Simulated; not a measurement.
Np V, configuration [Rn] 5f3. All-electron calculation, scalar-relativistic Kohn-Sham, Slater X-alpha with alpha = 0.886, spin-unpolarised, spherical densities, point nucleus. Program: a radial shooting solver on a logarithmic mesh with Libxc functionals.

Unscreened Slater integrals over Kohn-Sham orbitals (eV).

\begin{tabular}{lr}
integral & value \\ \hline
F0(5f,5f) & 20.164 \\
F2(5f,5f) & 10.159 \\
F4(5f,5f) & 6.6585 \\
F6(5f,5f) & 4.8946 \\
F0(5f,6p) & 16.473 \\
F2(5f,6p) & 7.5251 \\
G2(5f,6p) & 4.9683 \\
G4(5f,6p) & 3.7116 \\
F0(5f,6s) & 18.551 \\
G3(5f,6s) & 5.9758 \\
F0(5f,5d) & 23.363 \\
F2(5f,5d) & 11.175 \\
F4(5f,5d) & 7.2125 \\
G1(5f,5d) & 13.273 \\
G3(5f,5d) & 8.2130 \\
G5(5f,5d) & 5.8652 \\
F0(6p,6p) & 14.733 \\
F2(6p,6p) & 8.1215 \\
F0(6p,6s) & 15.910 \\
G1(6p,6s) & 10.049 \\
F0(6p,5d) & 17.829 \\
F2(6p,5d) & 6.1340 \\
G1(6p,5d) & 1.8155 \\
G3(6p,5d) & 1.7512 \\
F0(6s,6s) & 17.599 \\
F0(6s,5d) & 20.632 \\
G2(6s,5d) & 3.5886 \\
F0(5d,5d) & 28.822 \\
F2(5d,5d) & 15.287 \\
F4(5d,5d) & 10.425 \\
\end{tabular}

Derived for the open shells (J is the average intra-shell exchange parameter used in DFT+U). 5f: F4/F2 = 0.655, F6/F2 = 0.482, J = (286 F2 + 195 F4 + 250 F6)/6435 = 0.8434 eV.

Timing: the run behind this took 0.23 s on one thread (processor not recorded).
